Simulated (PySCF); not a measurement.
CH$_{8}$AlNO$_{2}$Si, singlet, at a GFN2-xTB geometry (such geometries of metal compounds can be far from the true shape); BHANDHLYP/6-31G run with PySCF.

Starting point, a job that works:

Here is a job for PySCF.
```python
from pyscf import gto, scf, dft

mol = gto.Mole()
mol.atom = '''
    Si   -1.424399    1.424729    0.273627
    C    -2.301129    0.260966   -0.936294
    N     0.133873    0.755213    0.627392
    Al    1.103493   -0.668011    0.080849
    O     2.572179   -0.809013    0.813305
    O     0.601290   -1.758754   -1.054710
    H    -2.194476    1.544065    1.524861
    H    -1.270682    2.762434   -0.327368
    H    -2.375661   -0.740657   -0.523195
    H    -1.757630    0.196398   -1.874210
    H    -3.306329    0.605389   -1.158558
    H     0.652518    1.296348    1.304811
    H     3.409763   -1.213063    0.984467
    H    -0.079413   -2.023128   -1.655361
'''
mol.basis = '6-31g'
mol.charge = 0
mol.spin = 0
mol.verbose = 3
mol.build()

mf = dft.RKS(mol)
mf.xc = 'bhandhlyp'
mf.kernel()
```

It converges to -779.91220 Eh.

Edit:
```diff
 mf = dft.RKS(mol)
-mf.xc = 'bhandhlyp'
+mf.xc = '50*HF + 0.5*B88, LYP'
 mf.kernel()
```

Problem. What does the program do after this edit?

Solution. Exact exchange was typed in per cent. The run ends without an error, but with the wrong result: -4871.09707 Eh against -779.91220 Eh for the correct input (-4091.18 Eh). Signs: functional in use 50*HF + 0.5*B88, LYP in place of bhandhlyp.

Edit:
```diff
 mf = dft.RKS(mol)
-mf.xc = 'bhandhlyp'
+mf.xc = '0.5*HF + B88, LYP'
 mf.kernel()
```

Problem. What does the program do after this edit?

Solution. The exchange weights add up to more than one. The run ends without an error, but with the wrong result: -815.21463 Eh against -779.91220 Eh for the correct input (-35.30 Eh). Signs: functional in use 0.5*HF + B88, LYP in place of bhandhlyp.
